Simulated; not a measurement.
Consider the formal exchange of groups at a Zn–C bond: `C[CH](F)[ZnH]` + `C[SiH2]O` → `O[SiH2][CH2][ZnH]` + `CCF`.

Calculated with an electronic-structure code (gas phase, PBE0-D4/def2-TZVP geometries, no zero-point term in ΔE). CCSD(T)/CBS adds triple-zeta CCSD(T) − MP2 to the extrapolated MP2 energy (def2 sets, frozen cores). This one scheme is used for every species. Functionals use def2-TZVPP. B3LYP here is the variant with VWN-RPA as its local correlation; programs differ in this. Scalar relativity is left out up to krypton. Each species was taken in one conformer, which may not be the lowest.

```json
{"level": "B3LYP-D4", "ΔE (kJ/mol)": "-47.3"}
{"level": "ωB97X-V", "ΔE (kJ/mol)": "-51.7"}
{"level": "B2PLYP", "ΔE (kJ/mol)": "-50.0"}
{"level": "MP2/def2-TZVPP", "ΔE (kJ/mol)": "-58.9"}
```

Q: What does CCSD(T)/CBS give? (An estimate is asked.)

A: the program gave: -54.4 kJ/mol. The listed levels differ from it by 7.1, 2.7, 4.4, -4.5 kJ/mol.

Largest T1 diagnostic among the species: 0.014.

The D4 term adds −3.2 kJ/mol with B3LYP and −1.7 kJ/mol with PBE0; it sums over pairs of atoms, weighted by their polarisabilities, and B3LYP, whose exchange is more repulsive, gets the larger term. From PBE to PBE0 (25 % exact exchange), in def2-TZVPP and without D4, ΔE moves by −7.1 kJ/mol.

CCSD(T)/CBS has its own doubt, a few kJ/mol, so smaller differences from it don't rank the levels.

Wall times of runs on species here (8 to 10 atoms): PBE0-D4/def2-TZVPP single point (4 runs), 1.6 to 3.8 s each on 2 to 4 threads; PBE0-D4/def2-TZVP vibrational analysis (2 runs), 30 s to 2.1 min each on 2 threads. They ran on AMD EPYC 7R43 or Arm Neoverse V1 (where recorded). Some hosts were shared, so the times are rough. The program was a development build.
